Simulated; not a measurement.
The gradient vanishes at this geometry of [SeO(OH)]+ (point group Cs).

```xyz
4

Se     0.5524     0.0000    -0.6955
O      1.8583     0.0000     0.2111
O     -0.7556     0.0000     0.4510
H     -1.6551     0.0000     0.0334
```
Charge +1, spin multiplicity 1.

### Question
Is this stationary point a minimum or a saddle point for PBE/def2-TZVP, restricted as run? Give the evidence from the Hessian.

### Answer
Minimum. Vibrational wavenumbers (cm⁻¹): 328, 502, 718, 941, 1040, 3498. Another start of this set ends 2.46 kcal/mol lower at this level (bent, 111°; that end against this one: another conformation, H–O–Se–O torsions 0° against 180°; Cs).
